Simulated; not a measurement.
One start relaxed at several levels (unnamed code in def2-TZVP; correlated levels with the program's default frozen cores; r2SCANh unrestricted, CAM-B3LYP unrestricted, MP2 restricted, CCSD(T) restricted): [Zn(SH)]+, multiplicity 1.

```xyz
3

Zn    -0.9258    -1.0331    -0.7566
S     -0.0010     0.8374    -0.0004
H      0.9268     0.1956     0.7570
```
Charge +1, spin multiplicity 1.

MP2 started from a stationary point reached with r2SCANh/def2-TZVP; CCSD(T) started from a stationary point reached with r2SCANh/def2-TZVP. Bonds are judged by distance (1.2 times the sum of covalent radii, 1.32 for bridging hydrogen, 1.5 where pieces are held stiffly; atoms across a flat four-ring of two O, N, S or halogen bridges, and doubly bridged s-block atoms, are not joined).

```csv
level,first stationary point,lowering from it (kcal/mol),final structure,point group,S–Zn bonds (Å),S–H bonds (Å),lowest mode (cm⁻¹),"rough cost (core-s, shared machine)"
r2SCANh,minimum,0.0,same bonds,Cs,2.133,1.351,412,90
CAM-B3LYP,minimum,0.0,same bonds,Cs,2.145,1.349,405,70
MP2,minimum,0.0,same bonds,Cs,2.137,1.349,415,60 (from a pre-relaxed start)
CCSD(T),minimum,0.0,same bonds,Cs,2.164,1.353,391,800 (from a pre-relaxed start)
```

No other multiplicity that converged ends lower.
r2SCANh, CAM-B3LYP: At the end point <S²> = 0.00.
MP2, CCSD(T): Frozen core orbitals: 10, fewer than the noble-gas cores hold.
